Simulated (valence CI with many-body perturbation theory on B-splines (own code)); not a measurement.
# E1 line list for Cf67+

Computed by valence CI with perturbative core correlation (CI+MBPT): three valence electrons over a frozen Dirac-Fock core [Ar] 3d10, a basis of 11 s, 11 p, 10 d, 8 f, 5 g, 2 h functions for each j, with the one-electron correlation potential Σ1, the two-electron term Σ2, the three-electron term Σ3, Breit, model QED; selected CI, second order for the rest, scaled by the run's own slope (own B-spline code, finite nucleus).

No measured spectrum was set against this ion. As an estimate, large intervals hold to a few tenths of a per cent, small ones and those within an open d or f shell to about a per cent.

Lines 101 to 150 of 551 in falling wavelength, among levels below 2004.5 eV, chosen from the strongest by gf and those to the six lowest levels. Wavelengths and rates use the calculated energies. Electric multipoles are in the length gauge, E1 and E2 with the static RPA response of the core. Weak lines are less certain than strong ones. Lines between different terms over intervals too small for the method are left out, as are lines whose strength nearly cancels. Where a level lies close to another of its J and parity, the split of strength between their lines is uncertain. The highest levels of a list are the least certain.

Levels are named by their leading jj configuration (3d3/2^4 stands for four electrons in 3d with j = 3/2), which in mixed levels can hold well under half, so a name can repeat and another be missing. Letters in brackets count levels of one name in rising energy.

```tsv
λ vac (nm)	Upper	Lower	A (s⁻¹)	S (a.u.) with core polarisation	S without
4.302	(4s 4p3/2 4f7/2) J=9/2 [b]	(4s 4p3/2 4d5/2) J=7/2 [b]	3.53e+11	1.39e-01	1.44e-01
4.280	(4s 4d3/2 4f7/2) J=9/2 [a]	(4s 4d3/2 4d5/2) J=7/2 [a]	3.08e+11	1.19e-01	1.24e-01
4.272	(4s 4p3/2 4f7/2) J=3/2	(4s 4p3/2 4d5/2) J=3/2 [a]	2.66e+11	4.09e-02	4.26e-02
4.247	(4s 4p3/2 4f7/2) J=5/2 [a]	(4s 4p3/2 4d5/2) J=5/2 [a]	1.88e+11	4.27e-02	4.45e-02
4.240	(4s 4d3/2 4f7/2) J=11/2	(4s 4d3/2 4d5/2) J=9/2	2.90e+11	1.31e-01	1.36e-01
4.239	(4p1/2 4p3/2 4f7/2) J=11/2	(4p1/2 4p3/2 4d5/2) J=9/2	4.48e+11	2.02e-01	2.10e-01
4.221	(4p1/2 4p3/2 4f7/2) J=9/2 [a]	(4p1/2 4p3/2 4d5/2) J=7/2 [a]	5.72e+11	2.12e-01	2.21e-01
4.219	(4p1/2 4p3/2 4f7/2) J=9/2 [b]	(4p1/2 4p3/2 4d5/2) J=9/2	1.45e+11	5.37e-02	5.59e-02
4.185	(4s 4p3/2 4f7/2) J=11/2	(4s 4p3/2 4d5/2) J=9/2	5.62e+11	2.44e-01	2.54e-01
4.177	(4p1/2 4p3/2 4f7/2) J=5/2 [b]	(4p1/2 4p3/2 4d5/2) J=5/2 [a]	1.98e+11	4.28e-02	4.46e-02
4.161	(4p1/2 4p3/2 4f7/2) J=7/2 [b]	(4p1/2 4p3/2 4d5/2) J=7/2 [a]	1.27e+11	3.61e-02	3.77e-02
4.159	(4p1/2 4p3/2 4f7/2) J=3/2	(4p1/2 4p3/2 4d5/2) J=3/2 [a]	2.08e+11	2.95e-02	3.07e-02
4.131	(4s 4p3/2 4f7/2) J=9/2 [b]	(4s 4p3/2 4d5/2) J=7/2 [a]	2.45e+11	8.51e-02	8.87e-02
4.098	(4s 4p3/2 4f7/2) J=9/2 [a]	(4s 4p3/2 4d5/2) J=9/2	1.92e+11	6.52e-02	6.80e-02
4.057	(4s 4d5/2 4f5/2) J=9/2 [b]	(4s 4p3/2 4f7/2) J=7/2 [b]	1.24e+11	4.09e-02	4.26e-02
4.003	(4s 4p1/2 4d5/2) J=5/2 [a]	(4s 4p1/2 4p3/2) J=3/2 [b]	1.24e+10	2.36e-03	2.46e-03
3.961	(4s 4d3/2 4d5/2) J=7/2 [b]	(4s 4p3/2 4d3/2) J=5/2 [b]	1.54e+11	3.79e-02	3.95e-02
3.948	(4s 4p3/2 4d5/2) J=3/2 [a]	(4s 4p3/2^2) J=3/2	3.97e+11	4.82e-02	5.03e-02
3.940	(4s 4d5/2 4f5/2) J=11/2	(4s 4p3/2 4f7/2) J=9/2 [a]	3.02e+11	1.09e-01	1.14e-01
3.930	(4s 4d5/2^2) J=5/2	(4s 4p3/2 4d5/2) J=3/2 [b]	5.01e+11	9.02e-02	9.40e-02
3.925	(4s 4d5/2 4f7/2) J=7/2	(4s 4p3/2 4f7/2) J=7/2 [b]	3.68e+11	8.77e-02	9.14e-02
3.894	(4p1/2 4d3/2 4d5/2) J=7/2 [a]	(4p1/2 4p3/2 4d3/2) J=7/2	1.94e+11	4.52e-02	4.71e-02
3.871	(4p1/2 4d5/2^2) J=3/2	(4p1/2 4p3/2 4d5/2) J=1/2	6.23e+11	7.14e-02	7.44e-02
3.869	(4s 4d3/2 4d5/2) J=5/2 [b]	(4s 4p3/2 4d3/2) J=5/2 [b]	2.88e+11	4.93e-02	5.15e-02
3.867	(4s 4d5/2^2) J=3/2	(4s 4p3/2 4d5/2) J=5/2 [b]	2.91e+11	3.33e-02	3.47e-02
3.867	(4s 4d5/2 4f5/2) J=9/2 [b]	(4s 4p3/2 4f5/2) J=7/2 [b]	6.09e+11	1.74e-01	1.81e-01
3.861	(4p1/2 4d3/2 4d5/2) J=9/2	(4p1/2 4p3/2 4d3/2) J=7/2	1.79e+11	5.08e-02	5.30e-02
3.859	(4s 4d5/2 4f5/2) J=5/2 [b]	(4s 4p3/2 4f5/2) J=3/2 [b]	4.22e+11	7.17e-02	7.48e-02
3.857	(4s 4d5/2^2) J=9/2	(4s 4p3/2 4d5/2) J=7/2 [b]	7.71e+11	2.18e-01	2.28e-01
3.856	(4p1/2 4d5/2^2) J=5/2	(4p1/2 4p3/2 4d5/2) J=3/2 [b]	6.05e+11	1.03e-01	1.07e-01
3.854	(4s 4d5/2 4f7/2) J=9/2	(4s 4p3/2 4f5/2) J=7/2 [b]	8.73e+11	2.47e-01	2.57e-01
3.852	(4s 4d5/2^2) J=7/2	(4s 4p3/2 4d5/2) J=5/2 [b]	1.94e+12	4.39e-01	4.58e-01
3.838	(4p1/2 4d3/2 4d5/2) J=5/2 [b]	(4p1/2 4p3/2 4d3/2) J=5/2 [b]	2.16e+11	3.61e-02	3.76e-02
3.833	(4p1/2 4d5/2^2) J=7/2	(4p1/2 4p3/2 4d5/2) J=7/2 [b]	1.20e+11	2.68e-02	2.80e-02
3.831	(4s 4d3/2 4d5/2) J=7/2 [a]	(4s 4p3/2 4d3/2) J=7/2	1.70e+11	3.78e-02	3.94e-02
3.830	(4s 4d5/2 4f5/2) J=3/2 [b]	(4s 4p3/2 4f5/2) J=3/2 [b]	3.90e+11	4.32e-02	4.51e-02
3.829	(4p1/2 4d5/2^2) J=7/2	(4p1/2 4p3/2 4d5/2) J=5/2 [b]	1.93e+12	4.29e-01	4.47e-01
3.825	(4p1/2 4d5/2^2) J=9/2	(4p1/2 4p3/2 4d5/2) J=7/2 [b]	1.62e+12	4.48e-01	4.67e-01
3.820	(4s 4d5/2 4f5/2) J=7/2 [b]	(4s 4p3/2 4f5/2) J=5/2 [b]	8.12e+11	1.79e-01	1.86e-01
3.812	(4s 4d5/2^2) J=3/2	(4s 4p3/2 4d5/2) J=3/2 [b]	5.47e+11	5.98e-02	6.24e-02
3.801	(4p1/2 4p3/2 4d5/2) J=3/2 [a]	(4p1/2 4p3/2^2) J=3/2	5.51e+11	5.97e-02	6.23e-02
3.796	(4p1/2 4p3/2 4d5/2) J=5/2 [a]	(4p1/2 4p3/2^2) J=5/2	4.99e+11	8.08e-02	8.42e-02
3.795	(4s 4d5/2 4f5/2) J=9/2 [b]	(4s 4p3/2 4f7/2) J=9/2 [a]	3.60e+11	9.72e-02	1.01e-01
3.793	(4s 4p1/2 4d5/2) J=5/2 [a]	(4s 4p1/2 4p3/2) J=5/2	3.54e+10	5.72e-03	5.98e-03
3.790	(4p1/2 4d5/2^2) J=5/2	(4p1/2 4p3/2 4d5/2) J=7/2 [b]	2.35e+11	3.79e-02	3.96e-02
3.784	(4s 4d3/2 4d5/2) J=5/2 [b]	(4s 4p3/2 4d3/2) J=3/2 [b]	2.20e+11	3.52e-02	3.68e-02
3.783	(4s 4d5/2 4f7/2) J=9/2	(4s 4p3/2 4f7/2) J=9/2 [a]	2.34e+11	6.26e-02	6.53e-02
3.781	(4s 4d3/2 4d5/2) J=1/2	(4s 4p3/2 4d3/2) J=1/2 [b]	8.37e+11	4.47e-02	4.66e-02
3.780	(4p1/2 4d3/2 4d5/2) J=5/2 [a]	(4p1/2 4p3/2 4d3/2) J=3/2 [a]	2.49e+11	3.99e-02	4.16e-02
3.775	(4s 4p1/2 4d5/2) J=3/2	(4s 4p1/2 4p3/2) J=1/2	8.12e+11	8.63e-02	9.00e-02
```

Cost: the calculation behind this took 88 s on one thread of Arm Neoverse V2. The host was shared, so the time is rough.
